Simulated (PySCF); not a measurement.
# C₆ coefficients of unlike pairs at BHandHLYP

Calculated with PySCF 2.14 from the dipole response of each species, C₆(A,B) = (3/π) ∫ α_A(iu) α_B(iu) du, in atomic units, from isotropic polarisabilities. For ions this is the dispersion term alone; charge-induced terms of lower order in 1/R come first.

| species | configuration | basis | relativity | α (bohr³) | C₆ (like pair) |
| --- | --- | --- | --- | --- | --- |
| Cr | [Ar] 3d5 4s1 (7S) | aug-cc-pVDZ-DK (7s6p4d2f) | spin-free X2C | 80.10 | 669.0 |
| Al³⁺ | [Ne] (1S) | dyall-av3z (19s12p3d2f) | spin-free X2C | 0.1254 | 0.04516 |
| Cu | [Ar] 3d10 4s1 (2S) | aug-cc-pwCVTZ-DK (10s9p7d4f3g) | spin-free X2C | 46.17 | 281.2 |
| Rn | [Rn] (1S) | aug-cc-pVTZ-DK3 (9s8p6d3f) | spin-free X2C | 33.28 | 401.7 |

Task: Estimate C₆ for Rn with Cr.

Result: The integral gives 452.6. The combination rule 2 C_A C_B / (C_A α_B/α_A + C_B α_A/α_B) gives 431.7 and the geometric mean 518.4.

No spin-orbit coupling is included.

The other pairs:

| pair | C₆ |
| --- | --- |
| Al³⁺, Cr | 2.524 |
| Rn, Al³⁺ | 2.907 |
| Cu, Al³⁺ | 1.874 |
| Cu, Cr | 431.0 |
| Rn, Cu | 308.3 |
